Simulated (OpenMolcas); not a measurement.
## Rn³⁺: effect of the active space

- Program: OpenMolcas
- Method: CASSCF or its RAS form
- Basis: ANO-R2
- Scalar Hamiltonian: X2C, finite nucleus
- Spin-orbit coupling: state interaction with AMFI integrals over the reference wave functions, term energies averaged over their components

A. 3 electrons in 3 orbitals (6p); 2S+1 = 4 odd, 1 root; 2S+1 = 2 odd, 8 roots; cost about 4 core-seconds
B. 5 electrons in 4 orbitals (6s 6p); 2S+1 = 4 odd, 1 root; 2S+1 = 2 odd, 8 roots; 2S+1 = 4 even, 3 roots; 2S+1 = 2 even, 9 roots; cost about 15 core-seconds
C. 5 electrons in 8 orbitals (6s 6p 7s 7p); 2S+1 = 4 odd, 1 root; 2S+1 = 2 odd, 8 roots; 2S+1 = 4 even, 3 roots; 2S+1 = 2 even, 6 roots; cost about 29 core-seconds
D. 5 electrons in 9 orbitals (RAS2 6s 6p; RAS3 6d, at most 2 electrons); 2S+1 = 4 odd, 1 root; 2S+1 = 2 odd, 11 roots; 2S+1 = 4 even, 3 roots; 2S+1 = 2 even, 8 roots; cost about 30 core-seconds

Energies in cm-1 above 6s2 6p3 4S* 3/2.

| Level | A | B | C | D |
| --- | --- | --- | --- | --- |
| 6s2 6p3 4S* 3/2 [52 %] | 0.0 | 0.0 | 0.0 | 0.0 |
| 6s2 6p3 2D* 3/2 [55 %] | 25792 | 26449 | 26163 | 25781 |
| 6s2 6p3 2D* 5/2 | 34288 | 35163 | 35032 | 34375 |
| 6s2 6p3 2P* 1/2 | 46278 | 44347 | 43912 | 44879 |
| 6s2 6p3 2P* 3/2 [60 %] | 70954 | 69778 | 69272 | 69461 |

Among A to D the level of the table that moves most is 6s2 6p3 2P* 1/2, by 2400 cm-1 (lowest in C, highest in A).

Spin-orbit splittings of 6p shells tend to come out small when the coupling is added on scalar orbitals. With the s shell closed, the reference lacks s² → p² mixing (holds for A). Active for correlation alone: 7p 7s; no level in the range computed is led by a configuration that fills them, so any true level of that kind is missing (holds for C). The run also gave levels led by 6s 6p3 6d, 6s2 6p2 6d, which use shells meant for correlation; these and all levels above them are left out (holds for D). Levels of configurations outside the active space are missing. The table leaves out levels that lie high or whose names do not pair safely across all columns.

A share in square brackets marks a mixed level and gives the weight of the term that names it, the lowest over the columns. * marks odd parity.
